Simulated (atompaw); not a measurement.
copper PAW (atompaw): all-electron and pseudo phase curves

* Element: copper (Cu)
* Generator: atompaw 4.2.0.5
* Type: PAW
* Functional: PBE
* Relativity: scalar-relativistic
* Frozen core: [Ne] 3s2
* Valence charge: 17
* Reference configuration: 3p6 3d10 4s1 4p0
* Partial waves: 4s (bound): rc 2.30 bohr; 4s channel at 0.3 Ry: rc 2.30 bohr; 3p (bound): rc 1.20 bohr; 4p (bound, empty): rc 2.30 bohr; 3d (bound): rc 1.45 bohr; 3d channel at 4.55 Ry: rc 1.45 bohr
* Local potential: bessel scheme, radius 2.30 bohr
* Core correction: smooth core density matched at 1.45 bohr
* Augmentation charge: sinc compensation charge, radius 1.80 bohr; PAW radius 2.30 bohr; waves and projectors: custom rrkj vanderbiltortho

The phase is arctan(r·u′/u) with u = r·R(r), unwrapped; energies in Ry, scanned from -7 to 5 Ry. A pole is an energy at which the radial function vanishes at the test radius. The pseudo phase is shifted by a multiple of π to meet the all-electron one at the reference energy, and phase errors are pseudo minus all-electron; the curves can meet again beyond the range given. Levels narrower than the energy grid can be missing from the lists of poles.

```json
{"channel": "s", "radius (bohr)": "2.31", "reference energy (Ry)": "-0.34", "poles, all-electron": "2.14", "poles, pseudo": "2.13", "unbroken range about the reference energy with phases within 0.05 rad": "below 4.6", "phase error 1 Ry above the reference energy (rad)": "-0.000"}
{"channel": "p", "radius (bohr)": "2.31", "reference energy (Ry)": "-0.05", "poles, all-electron": "-5.30, 3.36", "poles, pseudo": "-5.30, 3.37", "unbroken range about the reference energy with phases within 0.05 rad": "the whole range", "phase error 1 Ry above the reference energy (rad)": "-0.004"}
{"channel": "d", "radius (bohr)": "2.31", "reference energy (Ry)": "-0.37", "poles, all-electron": "-0.20", "poles, pseudo": "-0.20", "unbroken range about the reference energy with phases within 0.05 rad": "below 1.4", "phase error 1 Ry above the reference energy (rad)": "+0.019"}
```

Phases in the d channel:

```csv
E (Ry),all-electron,pseudo
-7.00,1.412,1.413
-6.76,1.409,1.410
-6.52,1.406,1.408
-6.28,1.403,1.405
-6.04,1.400,1.402
-5.80,1.397,1.399
-5.56,1.394,1.395
-5.32,1.390,1.392
-5.08,1.386,1.388
-4.84,1.382,1.384
-4.60,1.377,1.379
-4.36,1.373,1.375
-4.12,1.367,1.370
-3.88,1.362,1.364
-3.64,1.355,1.358
-3.40,1.349,1.352
-3.16,1.341,1.344
-2.92,1.333,1.336
-2.68,1.323,1.327
-2.44,1.312,1.317
-2.20,1.299,1.304
-1.96,1.284,1.290
-1.72,1.265,1.271
-1.48,1.241,1.248
-1.24,1.206,1.214
-1.00,1.150,1.160
-0.76,1.029,1.041
-0.52,0.445,0.463
-0.28,-1.430,-1.427
-0.04,-1.717,-1.708
0.20,-1.818,-1.806
0.44,-1.886,-1.870
0.68,-1.948,-1.929
0.92,-2.017,-1.991
1.16,-2.101,-2.067
1.40,-2.215,-2.168
1.64,-2.378,-2.312
1.88,-2.626,-2.531
2.12,-2.990,-2.866
2.36,-3.430,-3.310
2.60,-3.811,-3.732
2.84,-4.074,-4.030
3.08,-4.245,-4.222
3.32,-4.361,-4.349
3.56,-4.442,-4.436
3.80,-4.503,-4.500
4.04,-4.551,-4.550
4.28,-4.589,-4.588
4.52,-4.620,-4.620
4.76,-4.647,-4.647
5.00,-4.671,-4.671
```

Run time: the atompaw run behind this took 7.3 s of wall time on one thread (processor not recorded).
